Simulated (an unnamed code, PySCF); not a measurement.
This unnamed-code input computes a CAM-B3LYP/def2-TZVPD energy:

Unnamed-code input:
```yaml
crystal:
  periodic: [false, false, false]
  atoms:
    - {symbol: F, position_ang: [-1.06766455, 0.17829164, 0.08160524]}
    - {symbol: B, position_ang: [0.01285037, -0.42597947, -0.36382718]}
    - {symbol: O, position_ang: [1.19309114, 0.06565907, 0.13558608]}
basis:
  gaussian:
    orbitals: def2-TZVPD
hamiltonian:
  xc: {name: CAM-B3LYP}
magnetization: {spin_polarized: true, initial_magnetization: 2}
output: {forces: true}
```

**Question.** Write the same calculation for PySCF and say what it gives.

**Answer.** 
```python
from pyscf import gto, scf, dft

mol = gto.M(
    atom='''
    F    -1.06766455    0.17829164    0.08160524
    B     0.01285037   -0.42597947   -0.36382718
    O     1.19309114    0.06565907    0.13558608
    ''',
    basis='def2-tzvpd',
    charge=0,
    spin=2,
    verbose=4,
)

mf = dft.UKS(mol, xc='camb3lyp').density_fit(auxbasis='def2-universal-jkfit')
mf.grids.level = 3
mf.conv_tol = 1e-9
mf.max_cycle = 100
mf.max_memory = 1500
mf.kernel()
if not mf.converged:
    mf = mf.newton()
    mf.kernel(mf.make_rdm1())
for _ in range(2):
    mo, _, stable, _ = mf.stability(return_status=True)
    if stable:
        break
    mf.kernel(mf.make_rdm1(mo, mf.mo_occ))
mf.analyze()
```
It gives -199.87786 Eh, and the unnamed code -199.87784 Eh, a difference of 0.02 mEh, from the treatment of integrals and grids.
